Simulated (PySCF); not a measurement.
mercury atom (Hg), singlet (core potentials on Hg).

The PySCF input:
```python
from pyscf import gto, scf

mol = gto.Mole()
mol.atom = '''
    Hg    0.000000    0.000000    0.000000
'''
mol.basis = 'def2-tzvp'
mol.ecp = {'Hg': 'def2-tzvp'}
mol.charge = 0
mol.spin = 0
mol.verbose = 4
mol.build()

mf = scf.RHF(mol)
mf.kernel()
mf.analyze()
```

Problem. What does this run give for the number of basis functions and the total energy?

Solution. 
- number of basis functions: 43
- total energy: -152.554327 Ha
